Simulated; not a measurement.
Starting geometry of a relaxation: C2H9NSi2, drawn as NC[SiH2]C[SiH].

```xyz
14

C     -1.5666     0.1853     0.3206
Si     0.0604    -0.6802     0.6441
C      1.4611     0.3412    -0.0497
Si     3.0843    -0.5183     0.2823
N     -1.7703     0.3451    -1.1139
H     -2.3948    -0.4094     0.7638
H     -1.5363     1.1833     0.8071
H      0.2428    -0.8427     2.0940
H      0.0470    -2.0020    -0.0002
H      1.4653     1.3393     0.4345
H      1.3243     0.4617    -1.1440
H      4.1840     0.2892    -0.2655
H     -2.6420     0.9065    -1.2494
H     -1.9590    -0.5987    -1.5237
```
Charge 0, spin multiplicity 1.

Question: Describe the outcome of relaxing it with PBE0/def2-TZVP, restricted.

Answer: After 36 energy evaluations the energy has fallen by 19.1 kcal/mol and it rearranges. Against the intended bonding: Newly counted as bonds: Si2–Si4 (3.05 → 2.51 Å), Si4–H9 (3.39 → 1.76 Å). The end point (C1): minimum.

Final geometry:
Bond lengths (Å): C1–Si2 1.881, C1–N5 1.454, C1–H6 1.102, C1–H7 1.096, Si2–C3 1.822, Si2–Si4 2.511, Si2–H8 1.481, Si2–H9 1.632, C3–Si4 1.959, C3–H10 1.087, C3–H11 1.088, Si4–H9 1.756, Si4–H12 1.527, N5–H13 1.012, N5–H14 1.012; angles (°): Si2–C1–N5 109.8, Si2–C1–H6 109.5, Si2–C1–H7 106.4, N5–C1–H6 115.5, N5–C1–H7 108.9, H6–C1–H7 106.3, C1–Si2–C3 119.3, C1–Si2–Si4 123.5, C1–Si2–H8 113.7, C1–Si2–H9 98.3, C3–Si2–Si4 50.8, C3–Si2–H8 118.8, C3–Si2–H9 94.1, Si4–Si2–H8 116.8, Si4–Si2–H9 44.1, H8–Si2–H9 106.8, Si2–C3–Si4 83.1, Si2–C3–H10 115.6, Si2–C3–H11 115.0, Si4–C3–H10 114.3, Si4–C3–H11 113.2, H10–C3–H11 112.6, Si2–Si4–C3 46.1, Si2–Si4–H9 40.3, Si2–Si4–H12 81.6, C3–Si4–H9 85.7, C3–Si4–H12 93.5, H9–Si4–H12 83.6, C1–N5–H13 111.5, C1–N5–H14 111.4, H13–N5–H14 107.5, Si2–H9–Si4 95.6.

Another start of this set ends 38.9 kcal/mol lower at this level (CC[Si@H]1N[SiH2]1; C1). Bonds are judged by distance (1.2 times the sum of covalent radii, 1.32 for bridging hydrogen, 1.5 where pieces are held stiffly; atoms across a flat four-ring of two O, N, S or halogen bridges, and doubly bridged s-block atoms, are not joined).
